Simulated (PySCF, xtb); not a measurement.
Si(H)(NHSiH3)2(Me) (CH₁₂N₂Si₃), SMILES C[SiH](N[SiH3])N[SiH3].

GFN2-xTB (xtb) at its own geometry gives an orbital gap of 5.17 eV and a dipole moment of 0.63 D.

Coordinates come from a r2SCAN-D4/def2-SVP optimisation. Other conformers were not sampled.

What does PBE0/def2-TZVP (PySCF) give? (An estimate is asked for; the answer gives what the named calculation found.)

gap 7.43 eV (levels -7.24 and 0.18 eV), dipole 1.08 D.
